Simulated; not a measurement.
A set of 12 reactions (hydrolysis), with CCSD(T)/CBS values in kJ/mol:

| reaction | ΔE |
| --- | --- |
| `C=C[SiH2][Si](O)(O)F` + H₂O → `O[Si](O)(O)F` + `C=C[SiH3]` | -125.2 |
| `[NH2][Sn][O][SiH3]` + H₂O → `[NH2][Sn][OH]` + `O[SiH3]` | 29.2 |
| `C=CC=CC=N` + H₂O → `C=C/C=C\O` + `C=N` | 75.8 |
| `FB(F)[SiH3]` + H₂O → `OB(F)[SiH3]` + H–F | 11.0 |
| `C[SiH](F)CO` + H₂O → `C[SiH](O)F` + CH₃OH | -124.9 |
| `Cl[SiH2]/C=C\[Si](Cl)(Cl)Cl` + H₂O → `O/C=C/[SiH2]Cl` + `Cl[SiH](Cl)Cl` | 52.9 |
| `CBN` + H₂O → `NBO` + CH₄ | -115.9 |
| `C[CH2][Al]([OH])[F]` + H₂O → `C[CH2][Al]([OH])[OH]` + H–F | 53.8 |
| `CO[Si]([SiH3])(Cl)Cl` + H₂O → `O[Si]([SiH3])(Cl)Cl` + CH₃OH | 10.3 |
| `CO[Si](N)([SiH3])Cl` + H₂O → `CO[Si](O)([SiH3])Cl` + NH₃ | -41.8 |
| `CCBO[SiH3]` + H₂O → `OCBO[SiH3]` + CH₄ | 52.0 |
| `C[N](C)[W](=[O])(=[O])[F]` + H₂O → `[O]=[W](=[O])([OH])[F]` + `CNC` | 9.2 |

Gas-phase electronic energies from the program, PBE0-D4/def2-TZVP geometries. CCSD(T)/CBS adds triple-zeta CCSD(T) − MP2 to the extrapolated MP2 energy (def2 sets, frozen cores). This one scheme is used for every species. Double bonds are as drawn, so ΔE can hold a change between cis and trans. Functionals use def2-TZVPP. Elements past krypton have def2 core potentials. For Sn, W outer-core shells are correlated without core-valence functions, which leaves a few kJ/mol of doubt a bond. Each species was taken in one conformer, which may not be the lowest.

Task: Give the mean, mean absolute and largest difference (level minus CCSD(T)/CBS, kJ/mol) for: PBE-D4, r2SCAN-D4, ωB97X-V, ωB97M-V, B2PLYP, PBE, r2SCAN, PBE0, HF/def2-TZVPP, SCS-MP2/def2-TZVPP, CCSD/def2-TZVPP, HF/def2-QZVPP, MP2/def2-QZVPP, SCS-MP2/def2-QZVPP. (Best estimate.)

Result: Computed: 
```json
{"level": "PBE-D4", "mean": "-1.7", "mean absolute": "7.8", "largest": "25.0"}
{"level": "r2SCAN-D4", "mean": "-6.0", "mean absolute": "6.4", "largest": "-18.7"}
{"level": "ωB97X-V", "mean": "-6.0", "mean absolute": "6.8", "largest": "-17.7"}
{"level": "ωB97M-V", "mean": "-5.4", "mean absolute": "5.8", "largest": "-15.5"}
{"level": "B2PLYP", "mean": "-7.5", "mean absolute": "8.2", "largest": "-20.5"}
{"level": "PBE", "mean": "-5.9", "mean absolute": "10.3", "largest": "-30.8"}
{"level": "r2SCAN", "mean": "-7.3", "mean absolute": "7.8", "largest": "-23.5"}
{"level": "PBE0", "mean": "-6.1", "mean absolute": "7.7", "largest": "-26.9"}
{"level": "HF/def2-TZVPP", "mean": "-15.5", "mean absolute": "18.1", "largest": "-37.3"}
{"level": "SCS-MP2/def2-TZVPP", "mean": "-4.0", "mean absolute": "4.2", "largest": "-12.4"}
{"level": "CCSD/def2-TZVPP", "mean": "-4.3", "mean absolute": "4.7", "largest": "-9.4"}
{"level": "HF/def2-QZVPP", "mean": "-15.3", "mean absolute": "18.2", "largest": "-38.4"}
{"level": "MP2/def2-QZVPP", "mean": "0.8", "mean absolute": "3.3", "largest": "7.0"}
{"level": "SCS-MP2/def2-QZVPP", "mean": "-2.5", "mean absolute": "2.9", "largest": "-10.5"}
```

The largest T1 diagnostic in the set is 0.023, for `[O]=[W](=[O])([OH])[F]` (customary mark 0.02).

CCSD(T)/CBS is a level of theory with its own doubt, and the functionals carry their triple-zeta basis error, so these figures describe this set and don't rank the functionals.

Wall times of runs on species here (2 to 14 atoms): PBE-D4/def2-TZVPP single point (34 runs), 0.2 to 15 s each on 2 to 4 threads, plus one NVIDIA H100 GPU for 5 of the runs; r2SCAN-D4/def2-TZVPP single point (34 runs), 0.45 to 21 s each on 2 to 4 threads, plus one NVIDIA H100 GPU for 5 of the runs; wB97X-V/def2-TZVPP single point (34 runs), 0.4 to 40 s each on 2 to 4 threads, plus one NVIDIA H100 GPU for 5 of the runs; CCSD(T)/def2-QZVPP single point (9 runs), 0.75 to 87 s each on 2 threads, plus one NVIDIA H100 GPU for 3 of the runs; PBE0-D4/def2-TZVP relaxation (34 runs), 0.76 to 90 s each on 2 to 4 threads, plus one NVIDIA H100 GPU for 7 of the runs; PBE0-D4/def2-TZVP vibrational analysis (24 runs), 0.8 s to 4 min each on 2 to 4 threads, plus one NVIDIA H100 GPU for one of the runs. They ran on various AMD EPYC, Arm Neoverse and Intel Xeon processors (where recorded). Some hosts and some GPUs were shared with other jobs. The program was a development build.
